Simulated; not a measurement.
Relaxation path of ClH6Si3 (charge +1) (drawn as [SiH3][SiH+][SiH2]Cl). Method: PBE0-D3(BJ)/def2-TZVP, restricted as run.

```xyz
10

Si     0.0347     1.0006    -0.0064
Si    -1.9037    -0.0926     0.1648
Cl    -2.1569    -1.3148    -1.5157
Si     1.9081    -0.2012     0.1644
H      0.0646     2.0538    -1.0319
H     -3.0087     0.8743     0.2434
H     -1.8874    -0.9248     1.3770
H      2.7978     0.1171    -0.9622
H      1.5695    -1.6318     0.1352
H      2.5820     0.1193     1.4314
```
Charge +1, spin multiplicity 1.

Energy above the end point at the optimiser's evaluations (trial steps that it rejected included):

```
evaluation | kcal/mol
        1 | ############################## 28.16
        3 | ############ 11.65
        5 | ####### 6.47
        6 | #### 3.56
        8 | ##### 4.73
       10 |  0.31
       12 |  0.14
       14 |  0.07
       16 |  0.03
       17 |  0.01
       19 |  0.00
       21 |  0.00
```

Distances along the way (Å):

```tsv
evaluation	Si1–Cl3
1	3.53
5	2.72
9	2.26
13	2.27
17	2.27
21	2.27
```

Outcome: it rearranges (formed Si1–Cl3), SMILES [SiH3][Si@@H]1[SiH2][Cl+]1; minimum (C1). Another start of this set ends 11.0 kcal/mol lower at this level ([SiH2]1[SiH2][Cl+][SiH2]1; C2v).
